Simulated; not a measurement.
Reaction (ligand exchange at the Si–S bond): `O[SiH2]SC[SiH3]` + `C[SeH]` → `C[Se][SiH2]O` + `[SiH3]CS`

Gas-phase electronic energies from the program, PBE0-D4/def2-TZVP geometries. CCSD(T)/CBS is the MP2 limit (def2-TZVPP, def2-QZVPP) plus CCSD(T) − MP2 in def2-TZVPP, frozen cores. Functionals use def2-TZVPP. For Se outer-core shells are correlated without core-valence functions, which leaves a few kJ/mol of doubt a bond. Scalar relativity is left out up to krypton. One conformer a species, not always the lowest.

| species | B2PLYP energy (Eh) |
| --- | --- |
| `O[SiH2]SC[SiH3]` | -1095.00771 |
| `C[SeH]` | -2441.65545 |
| `C[Se][SiH2]O` | -2807.52796 |
| `[SiH3]CS` | -729.13655 |

Problem. Work out ΔE.

Solution. ΔE = (-2807.52796) + (-729.13655) − (-1095.00771) − (-2441.65545) = -0.00135 Eh = -0.8 kcal/mol. CCSD(T)/CBS gives -0.8 kcal/mol.

Largest T1 diagnostic among the species: 0.012.

The D4 term adds +0.9 kcal/mol with B3LYP and +0.5 kcal/mol with PBE0; it sums over pairs of atoms, weighted by their polarisabilities, and B3LYP, whose exchange is more repulsive, gets the larger term. In def2-TZVPP, CCSD(T) changes the Hartree–Fock value by +1.0 kcal/mol (the triples alone add +0.3 kcal/mol) and MP2 changes it by +0.8 kcal/mol.

B3LYP here is the variant with VWN-RPA as its local correlation; programs differ in this.

Wall times of runs on species here (6 to 13 atoms): PBE0-D4/def2-TZVPP single point (4 runs), 1.5 to 6 s each; CCSD(T)/def2-TZVPP single point (4 runs), 17 s to 6.6 min each. They ran on 2 to 4 threads of Arm Neoverse V1 or Arm Neoverse V2 (where recorded). Some hosts were shared, so the times are rough. The program was a development build.
